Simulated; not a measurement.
Gas-phase electronic energies from the program, PBE0-D4/def2-TZVP geometries. CCSD(T)/CBS adds triple-zeta CCSD(T) − MP2 to the extrapolated MP2 energy (def2 sets, frozen cores). Functionals use def2-TZVPP. One conformer a species, not always the lowest.

Reaction (redistribution): `C[Si]1([SiH3])CC1` + `COB(Cl)Cl` → `C[Si]1(C)CC1` + `[SiH3]OB(Cl)Cl`

`C[Si]1([SiH3])CC1`:

```xyz
15

C    -0.845   -1.125    1.489
Si   -0.068   -0.080    0.149
Si    0.863    1.966    0.721
C    -0.707   -0.249   -1.586
C     0.647   -0.935   -1.336
H    -1.670   -0.598    1.973
H    -1.237   -2.048    1.055
H    -0.115   -1.392    2.256
H    -0.146    2.887    1.314
H     1.971    1.815    1.703
H     1.406    2.591   -0.516
H    -0.699    0.607   -2.254
H    -1.552   -0.907   -1.764
H     1.506   -0.511   -1.846
H     0.645   -2.021   -1.358
```

`COB(Cl)Cl`:

Cartesian coordinates in Å:
```
C 0.840 0.795 0.007
O -0.187 0.096 -0.674
B -0.964 -0.851 -0.156
Cl -2.164 -1.593 -1.196
Cl -0.844 -1.390 1.518
H 0.723 1.856 -0.213
H 0.791 0.632 1.085
H 1.805 0.455 -0.371
```

`C[Si]1(C)CC1`:

```xyz
15

C     0.243    1.376   -1.360
Si    0.047    0.143    0.024
C     0.466    0.795    1.718
C     0.275   -1.650   -0.331
C    -1.205   -1.199   -0.139
H     1.274    1.732   -1.428
H    -0.021    0.916   -2.316
H    -0.404    2.243   -1.211
H    -0.172    1.642    1.984
H     1.505    1.129    1.766
H     0.325    0.015    2.469
H     0.667   -2.314    0.434
H     0.539   -1.981   -1.331
H    -1.833   -1.258   -1.022
H    -1.705   -1.590    0.742
```

`[SiH3]OB(Cl)Cl`:

Z-matrix (Å, degrees):
```
Si
O 1 1.668
H 1 1.481 2 109.4
H 1 1.481 2 109.4 3 -121.4
H 1 1.479 2 105.7 3 119.3
B 2 1.332 1 133.0 3 60.6
Cl 6 1.750 2 120.0 1 -180.0
Cl 6 1.764 2 121.1 1 0.0
```

```tsv
level	ΔE (kJ/mol)
CAM-B3LYP-D4	-173.7
PBE	-144.0
r2SCANh	-168.1
HF/def2-SVP	-166.9
HF/def2-TZVPP	-189.2
SCS-MP2/def2-TZVPP	-181.1
HF/def2-QZVPP	-191.3
CCSD/CBS(def2)	-178.3
```

**Question.** What does CCSD(T)/CBS give? (Best estimate.)

**Answer.** The calculation gave: -174.2 kJ/mol. The listed levels differ from it by 0.5, 30.2, 6.1, 7.3, -15.0, -6.9, -17.1, -4.1 kJ/mol.

Largest T1 diagnostic among the species: 0.012.

From PBE to PBE0 (25 % exact exchange), in def2-TZVPP and without D4, ΔE moves by −10.9 kJ/mol. In def2-TZVPP, CCSD(T) changes the Hartree–Fock value by +18.3 kJ/mol (the triples alone add +4.1 kJ/mol) and MP2 changes it by +6.4 kJ/mol.

CCSD(T)/CBS has its own doubt, a few kJ/mol and more with outer-core shells, so smaller differences from it don't rank the levels.

Wall-clock times of runs on species here (8 to 15 atoms): PBE0-D4/def2-TZVPP single point (4 runs), 1.4 to 4.5 s each; CAM-B3LYP-D4/def2-TZVPP single point (4 runs), 2.8 to 5.5 s each; CCSD(T)/def2-SVP single point (4 runs), 2.3 to 9 s each; MP2/def2-QZVPP single point (4 runs), 13 to 32 s each; CCSD(T)/def2-TZVPP single point (4 runs), 86 s to 9.4 min each; PBE0-D4/def2-TZVP vibrational analysis (4 runs), 1.7 to 5.1 min each. They ran on 2 to 4 threads of various AMD EPYC and Arm Neoverse processors (where recorded). Some hosts were shared, and the program was a development build.
